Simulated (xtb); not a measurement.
xtb input:

```bash
xtb mol.xyz --gfn 2 --sp --chrg 0 --uhf 1
```
mol.xyz:
```
6

Sn    -0.00000000    -0.00000000    -0.00000000
H      0.01229980     0.01135681     1.87957196
H     -0.01229980    -0.01135681    -1.87957196
H      1.77645116    -0.00682920    -0.01158372
H     -0.88237217     1.54187106    -0.00354216
H     -0.89407900    -1.53504186     0.01512588
```

Task: What final total energy does it print?

Result: -4.50944 Eh (GFN2-xTB).
